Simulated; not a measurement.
Isoelectronic series with 65 electrons, each ion in its NIST ground configuration. Calculated with a radial shooting solver on a logarithmic mesh with Libxc functionals: Dirac Kohn-Sham, BLYP, spin-unpolarised, spherical densities, point nucleus; open shells fill j = l - 1/2 first. Total energies (hartree) and mean radii <r> (bohr) (* marks an orbital that is empty in some or all of the ions):

ion             configuration  E (hartree)   4f7/2   4f5/2  6s1/2*   5p3/2
Tb               [Xe] 4f9 6s2  -11719.7690  0.9272  0.9034   4.146   1.611
Er3+                [Xe] 4f11  -13099.0117  0.7743  0.7614   2.969   1.466
W9+    [Kr] 4d10 4f14 5s2 5p3  -16144.0053  0.5898  0.5823   1.979   1.155
Ir12+  [Kr] 4d10 4f14 5s2 5p3  -17815.4227  0.5214  0.5150   1.716   1.035
Hg15+  [Kr] 4d10 4f14 5s2 5p3  -19589.0273  0.4705  0.4648   1.521  0.9391
Bi18+  [Kr] 4d10 4f14 5s2 5p3  -21468.3121  0.4304  0.4250   1.369  0.8610
Rn21+  [Kr] 4d10 4f14 5s2 5p3  -23457.3381  0.3976  0.3925   1.246  0.7957
Ac24+  [Kr] 4d10 4f14 5s2 5p3  -25560.8096  0.3701  0.3651   1.144  0.7402
U27+   [Kr] 4d10 4f14 5s2 5p3  -27784.1899  0.3465  0.3417   1.057  0.6922
Am30+  [Kr] 4d10 4f14 5s2 5p3  -30133.8599  0.3261  0.3213  0.9824  0.6503
Cf33+  [Kr] 4d10 4f14 5s2 5p3  -32617.3339  0.3082  0.3034  0.9168  0.6133
Md36+  [Kr] 4d10 4f14 5s2 5p3  -35243.5539  0.2922  0.2875  0.8587  0.5803

Estimate the row of Lu6+ ([Kr] 4d10 4f13 5s2 5p4).

Answer. E (hartree) -14572.3420; 4f7/2 0.6721; 4f5/2 0.6627; 6s1/2* 2.347; 5p3/2 1.296.

Cost: 13 timed runs behind this took 0.16 to 0.2 s of wall time each (median 0.18 s), on one thread (processor not recorded).
